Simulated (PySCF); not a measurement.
Constitutional and geometric isomers with formula C3H5N. All species are isolated molecules in the gas phase. One relaxed conformer stands for each flexible species; it need not be the lowest. Strings in code marks are SMILES.

The HOMO–LUMO gap from two functionals at the same geometries (B3LYP-D3(BJ)/def2-TZVP), both in PySCF: PBE-D3(BJ)/def2-TZVP and B3LYP-D3(BJ)/def2-TZVP. B3LYP has the VWN-RPA correlation part, as in Gaussian. 

```json
[
 {"species": "`C=C=NC`", "PBE-D3(BJ)/def2-TZVP (eV)": "4.52"},
 {"species": "`C1C=NC1`", "PBE-D3(BJ)/def2-TZVP (eV)": "4.67"},
 {"species": "`[H]/N=C\\C=C` (C–C–C–N torsion 180°)", "PBE-D3(BJ)/def2-TZVP (eV)": "3.76"},
 {"species": "`CC#CN`", "PBE-D3(BJ)/def2-TZVP (eV)": "4.95"},
 {"species": "`C(N)=C=C`", "PBE-D3(BJ)/def2-TZVP (eV)": "3.98"},
 {"species": "`C#CCN`", "PBE-D3(BJ)/def2-TZVP (eV)": "5.26"},
 {"species": "`C1=CNC1`", "PBE-D3(BJ)/def2-TZVP (eV)": "4.68"},
 {"species": "`C=CN=C` (C–C–N–C torsion 180°)", "PBE-D3(BJ)/def2-TZVP (eV)": "3.84"},
 {"species": "`C#CNC`", "PBE-D3(BJ)/def2-TZVP (eV)": "4.95"},
 {"species": "`N=C1CC1`", "PBE-D3(BJ)/def2-TZVP (eV)": "4.29"}
]
```

Problem. What does B3LYP-D3(BJ)/def2-TZVP give for each?

Solution. 
- `C=C=NC`: 6.31
- `C1C=NC1`: 6.82
- `[H]/N=C\C=C` (C–C–C–N torsion 180°): 5.86
- `CC#CN`: 6.41
- `C(N)=C=C`: 5.67
- `C#CCN`: 7.14
- `C1=CNC1`: 6.38
- `C=CN=C` (C–C–N–C torsion 180°): 5.66
- `C#CNC`: 6.52
- `N=C1CC1`: 6.33
Over these rows, drawn at random from the members with no instability flagged (it was tested for open shells, ions and some series alone), PBE minus B3LYP-D3(BJ): mean -1.82 eV, from -2.15 eV to -1.46 eV.
